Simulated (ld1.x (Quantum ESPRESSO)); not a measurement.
**Cutoff test, potassium, TM**

```
Element                 : potassium (K)
Generator               : ld1.x (Quantum ESPRESSO) 7.5
Type                    : norm-conserving Troullier–Martins (Kleinman–Bylander form)
Functional              : PBEsol
Relativity              : scalar-relativistic
Frozen core             : [Ne]
Valence charge          : 9
Reference configuration : 3s2 3p6 3d0 4s0 4p0 (charge +1)
Partial waves           : 3s (bound): rc 2.00 bohr; 3d (bound, empty): rc 2.15 bohr; 3p (bound): rc 1.85 bohr
Local potential         : the p channel
Core correction         : none
```

The pseudo-atom Hamiltonian at the reference potential is diagonalised in spherical Bessel functions j_l(qr) that vanish at 20 bohr, with q² up to the cutoff. All-electron valence levels (Ry): 3s -3.0383, 4s -0.4460, 3d -0.2742, 3p -1.8249, 4p -0.2694.

**Question.** How do the lowest levels (Ry) of each channel move with the cutoff, and are there ghosts?

**Answer.**

| cutoff (Ry) | s #1 | s #2 | d #1 | p #1 | p #2 | f #1 | f #2 | Σ f·Δε (mRy) |
| --- | --- | --- | --- | --- | --- | --- | --- | --- |
| 8 | -3.0253 | -0.4566 | -0.1747 | -1.5272 | -0.2414 | -0.0426 | 0.0656 | 1812.0 |
| 12 | -3.0271 | -0.4589 | -0.1918 | -1.7251 | -0.2595 | -0.0426 | 0.0656 | 621.2 |
| 15 | -3.0303 | -0.4589 | -0.2028 | -1.7908 | -0.2661 | -0.0426 | 0.0656 | 221.0 |
| 21 | -3.0370 | -0.4590 | -0.2374 | -1.8197 | -0.2693 | -0.0426 | 0.0656 | 33.7 |
| 30 | -3.0378 | -0.4590 | -0.2652 | -1.8247 | -0.2700 | -0.0426 | 0.0656 | 2.0 |
| 40 | -3.0381 | -0.4590 | -0.2738 | -1.8248 | -0.2701 | -0.0426 | 0.0656 | 1.2 |
| 45 | -3.0382 | -0.4591 | -0.2741 | -1.8249 | -0.2701 | -0.0426 | 0.0656 | 0.6 |
| 55 | -3.0383 | -0.4591 | -0.2742 | -1.8249 | -0.2701 | -0.0426 | 0.0656 | 0.1 |
| 400 | -3.0383 | -0.4591 | -0.2742 | -1.8249 | -0.2701 | -0.0426 | 0.0656 | 0.0 |

Result: no extra level below or beside the all-electron valence levels (s, d, p, f tested); 10 mRy is reached at 25 Ry and 1 mRy at 45 Ry.

Its largest configuration-test error is +325 meV.

The calculation behind this took 2.1 s (wall time) on one thread (processor not recorded).
